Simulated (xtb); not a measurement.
C4H6O3, charge -1, doublet, geometry from GFN2-xTB (a state made from the parent by changing its charge; the spin is typed, not shown lowest); GFN2-xTB (xtb).

A correct input:

Input for xtb:
```
$ xtb mol.xyz --gfn 2 --chrg -1 --uhf 1 --json

# file mol.xyz
13

C      2.31764323    -0.26575108     0.24984120
C      0.94254738    -0.15006165    -0.41144526
C     -0.02381764    -1.29657409     0.01109014
O     -1.05349575    -0.67440840     0.70285114
C     -1.12324622     0.71064637     0.21064008
O     -1.96828180     1.01699107    -0.67778709
O      0.30022959     1.01881462    -0.00897010
H      2.19966132    -0.28107632     1.33099408
H      2.92681969     0.59447649    -0.02087336
H      2.81909338    -1.17751431    -0.07441040
H      1.07334601    -0.16343727    -1.51219353
H     -0.39783032    -1.82807985    -0.88282779
H      0.47253331    -2.02510430     0.66980260
```

It converges to -23.97272 Eh.

Edit:
```diff
-$ xtb mol.xyz --gfn 2 --chrg -1 --uhf 1 --json
+$ xtb mol.xyz --gfn 2 --chrg -1 --uhf 1 --charge=0 --json
```

Q: What does the program do after this edit?

A: An option is misspelt. The program ignores the option; the run is otherwise unchanged.

Edit:
```diff
-C      2.31764323    -0.26575108     0.24984120
+Cc     2.31764323   -0.26575108    0.24984120
```

Q: Predict the outcome of the edited job.

A: The element symbol of atom 1 was typed as Cc. The program stops before any SCF cycle: `-1- Error: Cannot map symbol to atomic number`.

Edit:
```diff
-$ xtb mol.xyz --gfn 2 --chrg -1 --uhf 1 --json
+$ xtb mol.xyz --gfn 2 --chrg 0 --uhf 1 --json
```

Q: What happens when this is run?

A: The charge was typed as 0. The run ends without an error, but with the wrong result: -23.78077 Eh against -23.97272 Eh for the correct input (120.4 kcal/mol). Signs: gap 2.80 eV in place of 6.38 eV; gradient norm 0.200 Eh/bohr in place of 0.000 Eh/bohr.

Edit:
```diff
 # file mol.xyz
-13
+12
```

Q: What does the program do after this edit?

A: The first line of the XYZ file counts one atom too few. The run ends without an error, but with the wrong result: -23.43223 Eh against -23.97272 Eh for the correct input (339.2 kcal/mol). Signs: gap 0.47 eV in place of 6.38 eV; gradient norm 0.138 Eh/bohr in place of 0.000 Eh/bohr.
